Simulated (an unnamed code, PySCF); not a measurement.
SSn, singlet, geometry from GFN2-xTB (such geometries of metal compounds can be far from the true shape) (all electrons, no relativity). Base run: CASSCF(2,2)/STO-3G in PySCF.

The PySCF input:
```python
from pyscf import gto, scf, mcscf
import numpy

mol = gto.M(
    atom='''
Sn   -0.00000000   -0.00000000   -0.54106796
S     0.00000000    0.00000000    1.69083738
''',
    basis='sto-3g',
    verbose=4,
)

mf = scf.RHF(mol)
mf.kernel()
mc = mcscf.CASSCF(mf, 2, 2)
mc.fix_spin_(ss=0.0)
mc.kernel()
occ = numpy.linalg.eigvalsh(mc.fcisolver.make_rdm1(mc.ci, mc.ncas, mc.nelecas))[::-1]
ss = mc.fcisolver.spin_square(mc.ci, mc.ncas, mc.nelecas)[0]
print('natural occupations', occ.round(4), ' <S^2>', round(ss, 4))
```

Programs used: unnamed code, PySCF; a row that names a program was run with it.

Each row names what was changed in the base input (with any setting that the change needs).

```
change                                                ΔE vs base (mEh)            natural occupations  <S^2> of the state
----------------------------------------------------  ----------------  -----------------------------  ------------------
base                                                             0.000                      1.97 0.03                0.00
active space = 8 electrons, 6 orbitals                         -67.771  2.00 1.96 1.88 1.88 0.14 0.14                0.00
orbitals = fixed (CASCI)                                         5.236                      1.98 0.02                0.00
orbitals = fixed (CASCI); correction = SC-NEVPT2                     ?                      1.98 0.02                0.00
active space = 2 electrons, 3 orbitals                         -21.846                 1.80 0.20 0.00                0.00
code = unnamed; correction = SC-NEVPT2, all electrons                 ?                              -                   -
code = unnamed                                                  -21.788                              -                   -
start = MP2 natural orbitals                                   -21.791                      1.80 0.20                0.00
solver = newton                                                  0.000                      1.97 0.03                0.00
active space = 4 electrons, 5 orbitals                               ?                              ?                0.00
fix_spin_ = off                                                  0.000                      1.97 0.03                0.00
```

**Question.** What belongs in the gaps?

**Answer.** 
- orbitals = fixed (CASCI); correction = SC-NEVPT2, ΔE vs base (mEh): -88.741
- code = unnamed; correction = SC-NEVPT2, all electrons, ΔE vs base (mEh): -73.911
- active space = 4 electrons, 5 orbitals, ΔE vs base (mEh): -45.288
- active space = 4 electrons, 5 orbitals, natural occupations: 1.96 1.85 0.15 0.03 0.00

Active orbitals are taken around the Fermi level unless the row says otherwise; CASSCF can end in different local minima, and two programs can end on different orbitals. State-averaged rows give the lowest state.
